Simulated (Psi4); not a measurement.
Br4Ta, doublet, at a GFN2-xTB geometry (such geometries of metal compounds can be far from the true shape) (the multiplicity is a formal guess) (core potentials on Ta).

Here is a job for Psi4.
```
memory 2 GB

molecule {
0 2
  Ta    0.00000000   -0.00000000   -0.00000000
  Br    1.62221601   -0.61570459   -1.73030567
  Br    0.20685615    0.40189462    2.40838657
  Br   -0.51326511    2.28018659   -0.73616754
  Br   -1.31580705   -2.06637663    0.05808664
}

set basis def2-svp
set reference uhf

energy('scf')
print_variables()
```

Estimate the number of basis functions that HF/def2-SVP (Psi4) returns for this input.

160

Estimate the total energy that HF/def2-SVP returns for this input.

-10345.0338 Eh

These values belong to the state on which the SCF converged, which isn't shown to be the lowest.
